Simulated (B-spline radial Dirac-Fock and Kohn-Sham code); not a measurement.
Electron momentum distribution of Np⁵¹⁺: Compton profiles

System: Np⁵¹⁺, [Kr] 4d6.

The run's input, task.json:

```json
{"items": [{
  "Z": 93,
  "q": 51,
  "cfg": [[1, 0, 2], [2, 0, 2], [2, 1, 6], [3, 0, 2], [3, 1, 6], [3, 2, 10], [4, 0, 2], [4, 1, 6], [4, 2, 6]],
  "A": 237,
  "rrms": 5.7436,
  "do": ["scatter"],
  "s": [0.0, 0.05, 0.1, 0.15, 0.2, 0.25, 0.3, 0.35, 0.4, 0.45, 0.5, 0.6, 0.7, 0.8, 0.9, 1.0, 1.1, 1.2, 1.4, 1.6, 1.8, 2.0, 2.5, 3.0, 3.5, 4.0, 5.0, 6.0],
  "pz": [0, 0.1, 0.14, 0.21, 0.29, 0.42, 0.61, 0.87, 1.2, 1.8, 2.6, 3.7, 5.2, 7.5, 11.0, 15.0, 22.0, 32.0, 46.0, 65.0, 94.0],
  "hv_scatter": [1000, 5000, 8047.8, 17479.3, 20000, 100000, 200000, 1000000]
}]}
```

Command: `python xray_run.py task.json out`

Level of theory: the impulse approximation on Dirac-Fock densities; an atomic code on a B-spline grid. pz is in atomic units of momentum; subshell profiles are per electron, for a selection of subshells; open shells are spread over both j values by their weights.

| pz | J total | J 1s1/2 | J 2p1/2 | J 4d5/2 |
| --- | --- | --- | --- | --- |
| 0 | 1.614 | 0.00730 | 0.0126 | 0.0504 |
| 0.61 | 1.609 | 0.00730 | 0.0126 | 0.0504 |
| 0.87 | 1.604 | 0.00730 | 0.0126 | 0.0504 |
| 1.2 | 1.594 | 0.00730 | 0.0126 | 0.0504 |
| 1.8 | 1.570 | 0.00730 | 0.0126 | 0.0503 |
| 2.6 | 1.521 | 0.00729 | 0.0126 | 0.0502 |
| 3.7 | 1.426 | 0.00728 | 0.0126 | 0.0495 |
| 5.2 | 1.252 | 0.00725 | 0.0126 | 0.0461 |
| 7.5 | 0.9602 | 0.00720 | 0.0125 | 0.0334 |
| 11 | 0.6368 | 0.00707 | 0.0123 | 0.0118 |
| 15 | 0.4366 | 0.00689 | 0.0119 | 0.00347 |
| 22 | 0.2353 | 0.00645 | 0.0103 | 0.00277 |
| 32 | 0.1053 | 0.00566 | 0.00727 | 0.00103 |
| 46 | 0.04173 | 0.00445 | 0.00368 | 0.000158 |
| 65 | 0.01614 | 0.00300 | 0.00132 | 1.52e-05 |
| 94 | 0.005740 | 0.00155 | 0.000316 | < 1e-6 |

J(0) = 1.614. The 4p3/2 subshell gives the largest part, 17 %.

Mean momentum ⟨p⟩ by subshell (a.u.): 1s1/2 114, 2s1/2 40.4, 2p1/2 52.4, 2p3/2 41.9, 3s1/2 20.3, 3p1/2 24.1, 3p3/2 21.0, 3d3/2 25.1, 3d5/2 24.2, 4s1/2 12.1, 4p1/2 13.6, 4p3/2 12.4, 4d3/2 14.1, 4d5/2 13.8.

Values without a named source are computed, but for edge energies of neutral atoms, which are taken from tables.
